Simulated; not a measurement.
Values are calculated unless marked as measured or tabulated.
Species: Ac27+. Configuration: [Kr] 4d10 4f14 5s2. Level of theory: Dirac Kohn-Sham, relativistic LDA (MacDonald-Vosko exchange, VWN5 correlation), spin-unpolarised, spherical densities, finite nucleus; Fermi nuclear charge, rms radius 5.6697 fm (a radial shooting solver on a logarithmic mesh with Libxc functionals).

Spin-orbit splittings of the eigenvalues, e(l+1/2) - e(l-1/2), with zeta = 2 splitting/(2l+1) and mean radii in bohr:

shell,occ.,splitting (eV),zeta (eV),<r> j=l-1/2,<r> j=l+1/2
2p,6,3203,2135,0.04854,0.05829
3p,6,734.4,489.6,0.1458,0.1634
3d,10,152.9,61.17,0.1410,0.1462
4p,6,192.2,128.1,0.3345,0.3688
4d,10,36.47,14.59,0.3648,0.3750
4f,14,9.566,2.733,0.3614,0.3661

Cost: the run behind this took 0.11 s on one thread (processor not recorded).
